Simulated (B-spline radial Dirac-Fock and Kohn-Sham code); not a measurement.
# Two-hole binding energies of Am⁷⁺

System: Am⁷⁺, [Xe] 4f14 5d10 5f3 6s2 6p5.

The computed values come from a radial atomic solver: ΔSCF Dirac-Fock with Breit, self-energy and vacuum polarisation, finite nucleus, configuration average. U is the two-hole binding energy less the two single-hole energies, the effective repulsion of the holes after relaxation. Each two-hole energy is an average over J within one jj subconfiguration.

```
          holes  E(a) (eV)  E(b) (eV)  E(ab) (eV)  U (eV)
           1s⁻²   125078.9   125078.9    252318.6  2160.7
   1s⁻¹ 2p3/2⁻¹   125078.9    18620.3    144172.8   473.5
   2s⁻¹ 2p1/2⁻¹    23923.6    23060.7     47320.5   336.2
   2p1/2⁻¹ 3s⁻¹    23060.7     6251.9     29459.6   147.0
   2s⁻¹ 3d3/2⁻¹    23923.6     4210.7           ?       ?
2p1/2⁻¹ 3d3/2⁻¹    23060.7     4210.7     27422.0   150.6
2p1/2⁻¹ 3d5/2⁻¹    23060.7     4006.1     27213.3   146.5
   2p3/2⁻¹ 3s⁻¹    18620.3     6251.9     25012.6   140.3
3p1/2⁻¹ 3p3/2⁻¹     5861.1     4820.6     10781.1    99.4
        3p3/2⁻²     4820.6     4820.6      9736.7    95.4
        4d3/2⁻²      998.8      998.8      2043.1    45.4
4d3/2⁻¹ 4d5/2⁻¹      998.8      948.2      1992.6    45.5
        4f7/2⁻²      560.3      560.3      1166.8    46.3
        5p1/2⁻²      408.1      408.1       844.9    28.7
```

Task: Give the missing two-hole energy and U.

Result: E(ab) = 28285.5 eV and U = 151.1 eV.
